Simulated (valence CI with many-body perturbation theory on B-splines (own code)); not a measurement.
# Rg LXII: E2, M1 decay

Level of theory: configuration interaction combined with many-body perturbation theory (CI+MBPT): four valence electrons over a frozen Dirac-Fock core [Kr] 4d10, a basis of 7 s, 7 p, 7 d, 7 f, 4 g, 2 h functions for each j, with the one-electron correlation potential Σ1, the two-electron term Σ2, the three-electron term Σ3, Breit, model QED; selected CI, second order for the rest, scaled by the run's own slope (own B-spline code, finite nucleus).

The last digits are not significant, and no measured levels were compared; by estimate large intervals hold to a few tenths of a per cent, small ones and those within an open d or f shell to about a per cent. The list stops below the first excitations out of the core. The start configuration was taken from a lighter ion of the sequence.

Lines 1 to 50 of 120 in falling wavelength, among levels below 2678900 cm⁻¹, chosen from the decays that carry over 1 % of a level's rate. Wavelengths and rates use the calculated energies. Electric multipoles are in the length gauge, E1 and E2 with the static RPA response of the core. S is in atomic units (e²a₀⁴ for E2 and M2, e²a₀⁶ for E3), for M1 in squared Bohr magnetons. Weak lines are less certain than strong ones. Lines between different terms over intervals too small for the method are left out, as are lines whose strength nearly cancels.

Levels are named by their leading jj configuration (3d3/2^4 stands for four electrons in 3d with j = 3/2), which in mixed levels can hold well under half, so a name can repeat and another be missing. Letters in brackets count levels of one name in rising energy.

```csv
λ vac (nm),Upper,Lower,Type,A (s⁻¹),S (a.u.)
2377,(4f5/2^3 4f7/2) J=8,(4f5/2^3 4f7/2) J=7,M1,5.02e-01,4.25e+00
1599,(4f5/2^3 4f7/2) J=7,(4f5/2^3 4f7/2) J=6 [a],M1,2.91e+00,6.62e+00
289.1,(4f5/2^3 4f7/2) J=3 [c],(4f5/2^3 4f7/2) J=4 [c],M1,3.95e+02,2.48e+00
183.7,(4f5/2^3 4f7/2) J=6 [a],(4f5/2^3 4f7/2) J=5 [a],M1,2.54e+03,7.59e+00
171.6,(4f5/2^4) J=2,(4f5/2^4) J=4,E2,4.34e-02,2.88e-03
148.2,(4f5/2^3 4f7/2) J=2 [c],(4f5/2^3 4f7/2) J=1 [b],M1,3.72e+03,2.25e+00
137.0,(4f5/2^3 4f7/2) J=4 [b],(4f5/2^3 4f7/2) J=3 [b],M1,2.22e+03,1.90e+00
122.1,(4f5/2^3 4f7/2) J=5 [b],(4f5/2^3 4f7/2) J=4 [a],M1,2.50e+03,1.85e+00
105.9,(4f5/2^3 4f7/2) J=6 [b],(4f5/2^3 4f7/2) J=5 [b],M1,1.02e+03,5.82e-01
105.8,(4f5/2^3 4f7/2) J=3 [c],(4f5/2^3 4f7/2) J=4 [b],M1,1.26e+03,3.87e-01
105.7,(4f5/2^3 4f7/2) J=5 [c],(4f5/2^3 4f7/2) J=4 [b],M1,2.99e+03,1.44e+00
104.7,(4f5/2^3 4f7/2) J=4 [c],(4f5/2^3 4f7/2) J=5 [b],M1,2.47e+03,9.46e-01
87.64,(4f5/2^3 4f7/2) J=5 [b],(4f5/2^3 4f7/2) J=5 [a],M1,2.20e+03,6.04e-01
76.81,(4f5/2^3 4f7/2) J=5 [c],(4f5/2^3 4f7/2) J=5 [b],M1,1.60e+03,2.96e-01
75.97,(4f5/2^4) J=0,(4f5/2^4) J=2,E2,1.10e+01,2.47e-03
75.23,(4f5/2^3 4f7/2) J=4 [c],(4f5/2^3 4f7/2) J=3 [b],M1,1.90e+04,2.70e+00
67.63,(4f5/2^3 4f7/2) J=6 [b],(4f5/2^3 4f7/2) J=7,M1,2.17e+03,3.24e-01
66.82,(4f5/2^3 4f7/2) J=4 [b],(4f5/2^3 4f7/2) J=5 [a],M1,1.01e+03,1.00e-01
65.88,(4f5/2^3 4f7/2) J=3 [c],(4f5/2^3 4f7/2) J=2 [b],M1,1.56e+03,1.16e-01
65.01,(4f5/2^3 4f7/2) J=2 [c],(4f5/2^3 4f7/2) J=2 [b],M1,3.57e+03,1.82e-01
64.89,(4f5/2^3 4f7/2) J=6 [b],(4f5/2^3 4f7/2) J=6 [a],M1,8.67e+02,1.14e-01
59.70,(4f5/2^3 4f7/2) J=3 [c],(4f5/2^3 4f7/2) J=3 [b],M1,4.41e+03,2.44e-01
56.85,(4f5/2^3 4f7/2) J=3 [c],(4f5/2^3 4f7/2) J=2 [a],M1,4.73e+03,2.26e-01
56.37,(4f5/2^3 4f7/2) J=4 [c],(4f5/2^3 4f7/2) J=4 [a],M1,6.60e+03,3.95e-01
56.21,(4f5/2^3 4f7/2) J=2 [c],(4f5/2^3 4f7/2) J=2 [a],M1,2.25e+03,7.42e-02
55.48,(4f5/2^3 4f7/2) J=3 [c],(4f5/2^3 4f7/2) J=3 [a],M1,8.28e+02,3.67e-02
54.86,(4f5/2^3 4f7/2) J=2 [c],(4f5/2^3 4f7/2) J=3 [a],M1,2.01e+03,6.17e-02
52.68,(4f5/2^3 4f7/2) J=5 [c],(4f5/2^3 4f7/2) J=6 [a],M1,1.42e+03,8.45e-02
50.17,(4f5/2^2 4f7/2^2) J=3 [b],(4f5/2^3 4f7/2) J=3 [c],M1,1.65e+04,5.42e-01
47.95,(4f5/2^3 4f7/2) J=6 [b],(4f5/2^3 4f7/2) J=5 [a],M1,3.62e+02,1.92e-02
47.18,(4f5/2^3 4f7/2) J=3 [c],(4f5/2^3 4f7/2) J=4 [a],M1,7.05e+02,1.92e-02
47.15,(4f5/2^3 4f7/2) J=5 [c],(4f5/2^3 4f7/2) J=4 [a],M1,3.13e+03,1.34e-01
44.58,(4f5/2^2 4f7/2^2) J=5 [b],(4f5/2^3 4f7/2) J=6 [b],M1,1.17e+04,4.22e-01
44.22,(4f5/2^2 4f7/2^2) J=4 [c],(4f5/2^3 4f7/2) J=4 [c],M1,5.49e+04,1.58e+00
42.75,(4f5/2^2 4f7/2^2) J=3 [b],(4f5/2^3 4f7/2) J=4 [c],M1,2.79e+04,5.66e-01
42.51,(4f5/2^2 4f7/2^2) J=7 [b],(4f5/2^3 4f7/2) J=6 [b],M1,4.16e+03,1.78e-01
40.94,(4f5/2^3 4f7/2) J=5 [c],(4f5/2^3 4f7/2) J=5 [a],M1,3.11e+03,8.69e-02
39.68,(4f5/2^2 4f7/2^2) J=0 [a],(4f5/2^3 4f7/2) J=1 [b],M1,5.25e+04,1.22e-01
37.34,(4f5/2^2 4f7/2^2) J=5 [a],(4f5/2^3 4f7/2) J=5 [b],M1,1.42e+05,3.02e+00
36.84,(4f5/2^2 4f7/2^2) J=4 [b],(4f5/2^3 4f7/2) J=4 [b],M1,5.80e+04,9.68e-01
36.40,(4f5/2^2 4f7/2^2) J=6 [a],(4f5/2^3 4f7/2) J=6 [a],M1,1.34e+05,3.11e+00
34.96,(4f5/2^2 4f7/2^2) J=4 [c],(4f5/2^3 4f7/2) J=4 [b],M1,1.91e+04,2.72e-01
34.80,(4f5/2^3 4f7/2) J=1 [b],(4f5/2^4) J=0,M1,5.70e+05,2.67e+00
34.66,(4f5/2^3 4f7/2) J=1 [a],(4f5/2^4) J=2,M1,4.34e+05,2.01e+00
34.03,(4f5/2^2 4f7/2^2) J=3 [b],(4f5/2^3 4f7/2) J=4 [b],M1,9.15e+04,9.36e-01
33.51,(4f5/2^2 4f7/2^2) J=2 [a],(4f5/2^3 4f7/2) J=2 [b],M1,1.49e+04,1.04e-01
33.49,(4f5/2^3 4f7/2) J=5 [a],(4f5/2^4) J=4,M1,8.82e+05,1.35e+01
33.33,(4f5/2^2 4f7/2^2) J=7 [a],(4f5/2^3 4f7/2) J=7,M1,3.26e+05,6.72e+00
33.03,(4f5/2^2 4f7/2^2) J=3 [a],(4f5/2^3 4f7/2) J=2 [b],M1,6.27e+04,5.86e-01
32.87,(4f5/2^3 4f7/2) J=3 [a],(4f5/2^4) J=2,M1,2.02e+04,1.86e-01
```

The calculation behind this took 1.9 min of wall time on one thread of Intel Xeon at 2.3 GHz. The host was shared with other jobs.
